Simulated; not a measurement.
Molecular dynamics of BClFH3O

The input (input.yaml):

```yaml
crystal:
  periodic: [false, false, false]
  atoms:
    - { symbol: B, position_ang: [-0.020153, 0.226963, 0.071564] }
    - { symbol: F, position_ang: [0.205654, -0.004578, 1.684862] }
    - { symbol: Cl, position_ang: [1.376747, -0.439992, -0.827162] }
    - { symbol: O, position_ang: [-1.304832, -0.026218, -0.280762] }
    - { symbol: H, position_ang: [-1.401686, -0.760588, -0.898655] }
    - { symbol: H, position_ang: [0.147781, 1.541252, 0.319591] }
    - { symbol: H, position_ang: [0.223589, 1.080063, 1.253263] }
basis:
  gaussian: { orbitals: def2-SVP }
hamiltonian:
  xc: b3lyp
  dispersion: d4
md:
  timestep: 0.5
  n_steps: 200
  ensemble: nve
  temperature: 100.0
  initial_velocities: maxwell_boltzmann
  seed: 9849
```

Run as:

```bash
$ dft run input.yaml --threads 2 --pin off --max-ram 3072MiB --backend cpu --events-out ev --progress --plain --runs-dir out
```

It starts at the highest image of a converged band. Of that band: The profile has 2 maxima (images 2, 5) with wells between them (image 3): this band takes more than one step, which may be the mechanism or a detour left from its start path. A structure lower than the first end lies on the path between it and the top, so the climb from that side starts below the end, which may itself be a saddle point or a shallow side well. Neighbouring images differ by up to 2.0 eV, so the band resolves the path poorly. A vibrational analysis at the climbing image gives one clearly imaginary mode, 1198i cm⁻¹: a first-order saddle point.

Output, in part (step lines, the closing report, with atoms numbered from 0):

```
md step     0: t =     0.00 fs  T =   100.0 K  F+E_penalty+E_count = -18005.66507004 eV  E_kin = 0.064630 eV  conserved = -18005.60044004 eV  (25 SCF iters)
md step     1: t =     0.50 fs  T =    97.2 K  F+E_penalty+E_count = -18005.66322143 eV  E_kin = 0.062819 eV  conserved = -18005.60040258 eV  (31 SCF iters)
md step     2: t =     1.00 fs  T =    89.7 K  F+E_penalty+E_count = -18005.65828498 eV  E_kin = 0.057988 eV  conserved = -18005.60029690 eV  (31 SCF iters)
md step     3: t =     1.50 fs  T =    80.0 K  F+E_penalty+E_count = -18005.65190662 eV  E_kin = 0.051736 eV  conserved = -18005.60017084 eV  (24 SCF iters)
md step     4: t =     2.00 fs  T =    71.1 K  F+E_penalty+E_count = -18005.64603234 eV  E_kin = 0.045946 eV  conserved = -18005.60008667 eV  (24 SCF iters)
md step     5: t =     2.50 fs  T =    64.8 K  F+E_penalty+E_count = -18005.64196164 eV  E_kin = 0.041881 eV  conserved = -18005.60008108 eV  (24 SCF iters)
md step     6: t =     3.00 fs  T =    61.4 K  F+E_penalty+E_count = -18005.63979422 eV  E_kin = 0.039654 eV  conserved = -18005.60013988 eV  (24 SCF iters)
md step     7: t =     3.50 fs  T =    59.5 K  F+E_penalty+E_count = -18005.63863881 eV  E_kin = 0.038428 eV  conserved = -18005.60021094 eV  (25 SCF iters)
[... lines left out ...]
Total energy: -18007.37431718 eV, -661.7588003196 hartree
Atom 0 at    -0.032820    -0.482195     0.286911 Å, force    -1.104470     2.431859     0.384946 eV/Å
Atom 1 at     0.175734    -0.574443     1.613632 Å, force    -0.288013    -0.603240    -0.982693 eV/Å
Atom 2 at     1.376772    -0.390567    -0.751729 Å, force     0.360942    -0.581371    -0.378154 eV/Å
Atom 3 at    -1.241789     0.023537    -0.101777 Å, force     0.070445    -0.916769     0.970074 eV/Å
Atom 4 at    -1.768713     0.184968    -0.895361 Å, force     0.961044    -0.330435     0.005795 eV/Å
Atom 5 at     0.131015     9.121259    -2.368475 Å, force     0.171832    -0.738385    -0.152133 eV/Å
Atom 6 at     0.305653     8.372341    -2.522608 Å, force    -0.171781     0.738341     0.152166 eV/Å
Dipole moment:    -0.329417    -0.004434    -0.421437 e Å
```

The steps, from the saved trajectory:

```
time (fs)  T (K)  potential energy less start (eV)  conserved less start (meV/atom)
        0    100                             0.000                             0.00
        3     61                             0.025                             0.04
        6     52                             0.032                             0.06
        9    109                            -0.006                             0.02
       12    215                            -0.074                             0.07
       15    599                            -0.322                             0.09
       18   1336                            -0.799                             0.03
       21   2222                            -1.372                            -0.06
       24   2722                            -1.696                            -0.11
       27   2766                            -1.723                             0.03
       30   3105                            -1.943                            -0.13
       33   3219                            -2.016                            -0.10
       36   2853                            -1.779                             0.02
       39   2384                            -1.476                             0.00
       42   2083                            -1.281                             0.02
       45   2145                            -1.321                             0.03
       48   2446                            -1.517                            -0.02
       51   2695                            -1.677                            -0.01
       54   2820                            -1.758                            -0.03
       57   2807                            -1.750                            -0.06
       60   2734                            -1.702                            -0.01
       63   2721                            -1.694                            -0.01
       66   2560                            -1.590                            -0.02
       69   2355                            -1.457                            -0.01
       72   2381                            -1.474                             0.04
       75   2684                            -1.670                             0.00
       78   2964                            -1.851                            -0.09
       81   2797                            -1.744                            -0.03
       84   2461                            -1.526                             0.01
       87   2333                            -1.443                            -0.02
       90   2336                            -1.445                             0.01
       93   2338                            -1.446                             0.02
       96   2462                            -1.527                            -0.02
       99   2680                            -1.668                            -0.02
```

All steps were run. The conserved energy stayed within 0.16 meV per atom of its start (net change -0.027 meV per atom), so the integration is sound. The kinetic energy rose, since the run started high on the potential surface and went downhill. It ends in pieces (BClFHO + H2), so much of that is their flight and rotation, not heat. A run of 0.1 ps of so small a system gives no equilibrium averages. The orbitals stay closed-shell, which can raise the energy where a bond breaks towards radicals; this wasn't checked here.

Between its relaxed ends the band would form B1–H6, F2–H7 and break B1–F2, H6–H7. These pairs go: B1–H6 1.35 → 9.97 Å, F2–H7 1.17 → 9.86 Å, B1–F2 1.65 → 1.35 Å, H6–H7 1.04 → 0.78 Å. In the last frame they stand as before the step (other bonds may differ from the relaxed reactants and products). It ends as BClFHO + H2. Pairs count as bonded within 1.25 times the sum of covalent radii (0.12 Å more for H–H).

Last frame:

```xyz
7
Properties=species:S:1:pos:R:3
B -0.033 -0.482 0.287
F 0.176 -0.574 1.614
Cl 1.377 -0.391 -0.752
O -1.242 0.024 -0.102
H -1.769 0.185 -0.895
H 0.131 9.121 -2.369
H 0.306 8.372 -2.523
```

Run time: 3.5 min on 2 threads of Arm Neoverse V2, on a shared host, peak memory 0.16 GiB.
